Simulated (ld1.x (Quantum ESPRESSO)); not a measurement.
**Building the RRKJ potential for cerium (BLYP, scalar-relativistic).**

```json
{"Element": "cerium", "Generator": "ld1.x (Quantum ESPRESSO) 7.5", "Type": "norm-conserving RRKJ (Kleinman–Bylander form)", "Functional": "BLYP", "Relativity": "scalar-relativistic", "Frozen core": "[Kr] 4d10 5s2", "Valence charge": "10", "Reference configuration": "4f1 5p6 5d1 6s2 6p0", "Partial waves": "5p (bound): rc 1.85 bohr; 5d (bound): rc 3.90 bohr; 4f (bound): rc 1.75 bohr; 6s (bound): rc 2.75 bohr", "Local potential": "the s channel", "Core correction": "none", "rho0": "0.001"}
```

All-electron outer shells of the reference configuration (BLYP, scalar-relativistic, ld1.x):

| shell | level (eV) | outermost node (bohr) | outermost maximum (bohr) |
| --- | --- | --- | --- |
| 4d | -110.18 | 0.31 | 0.66 |
| 5s | -40.36 | 0.75 | 1.37 |
| 5p | -22.97 | 0.81 | 1.55 |
| 4f | -5.15 | – | 0.71 |
| 6s | -3.59 | 1.82 | 3.72 |
| 5d | -2.87 | 0.92 | 2.18 |
| 6p | -1.20 | 2.16 | 4.96 |

(1) Does this generation succeed?

Results:

(1) No. ld1.x (Quantum ESPRESSO) 7.5 stopped with "compute_phi: phi has nodes before r_c": the RRKJ expansion in Bessel functions gave a pseudo-wave with a node inside its radius. Before that it printed "This function has    1 nodes for 0 < r <    1.849".

Time and hardware: the run behind this lasted 0.19 s of wall time on one thread (processor not recorded).
